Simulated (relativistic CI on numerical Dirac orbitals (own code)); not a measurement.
## Sensitivity of the levels of Ts⁵³⁺ to α and to the nuclear radius

These numbers are calculated, not measured: Dirac-Coulomb-Breit CI, KLI orbitals optimised for each configuration, derivatives by finite differences, unscaled Slater integrals, QED left out (own radial code, finite nucleus).

CI space (outside the closed core [Kr] 4d10 4f14): 5s²5p², 5s²5p5d, 5s5p³, 5s²5d², 5p⁴, 5s²5p5f, 5s5p²5d, 5s²5f². Levels of other configurations are missing.

With x = (α/α₀)² − 1 an excitation energy changes as ω = ω₀ + qx; K = 2q/ω₀ is the relative enhancement. Terms are leading LS components, so labels can repeat. The field-shift factor is F = δν/δ⟨r²⟩ for the transition from the lowest level.

Lowest level 5s²5p² ³P0.

| Level | ω₀ (cm⁻¹) | q (cm⁻¹) | K | F (GHz/fm²) |
| --- | --- | --- | --- | --- |
| 5s²5p² ³P1 | 2933256 | 5.645e+06 | 3.85 | -16200 |
| 5s²5p² ¹D2 | 2962759 | 5.627e+06 | 3.8 | -16200 |
| 5s5p³ ³P°2 | 3950723 | 5.787e+06 | 2.93 | -59800 |
| 5s5p³ ¹P°1 | 4062597 | 5.74e+06 | 2.83 | -58400 |
| 5s²5p5d ³F°2 | 4452743 | 5.749e+06 | 2.58 | -15700 |
| 5s²5p5d ³D°1 | 4584094 | 5.673e+06 | 2.47 | -16500 |
| 5s²5p5d ³P°2 | 5002979 | 6.241e+06 | 2.49 | -15800 |
| 5s²5p5d ³F°3 | 5009516 | 6.237e+06 | 2.49 | -15400 |
| 5s5p²5d ³D1 | 5469663 | 5.909e+06 | 2.16 | -59800 |
| 5s5p²5d ³D2 | 5499602 | 5.899e+06 | 2.15 | -59600 |
| 5s²5p² ³P2 | 5921755 | 1.127e+07 | 3.81 | -32700 |
| 5s²5p² ¹S0 | 5993721 | 1.128e+07 | 3.76 | -32600 |
| 5s5p²5d ³D3 | 5999905 | 6.404e+06 | 2.13 | -59200 |

At this charge energies of transitions that change n are usually good to better than 1 %, and those within a shell (Δn = 0) to a few per cent.
